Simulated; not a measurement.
Harmonic frequencies (cm⁻¹) at PBE0-D4/def2-TZVP from the program: 56, 102, 150, 336, 451, 558, 563, 628, 732, 823, 863, 881, 933, 998, 1045, 1301, 1413, 1664, 2148, 2154, 2181, 3156, 3168, 3253.

Each molecule was computed in one conformer, which needn't be the lowest.

Which molecule is it?
A. `C=C[S][GeH3]`
B. `OB(O)S[SiH3]`
C. `S/C=[CH]\[GeH3]`
D. `CSS[SiH3]`

A.

Wall times of runs on species here: PBE0-D4/def2-TZVP vibrational analysis (4 runs), 88 s to 3 min each. They ran on 2 to 4 threads of various Arm Neoverse and Intel Xeon processors (where recorded). Some shared hosts; development build.
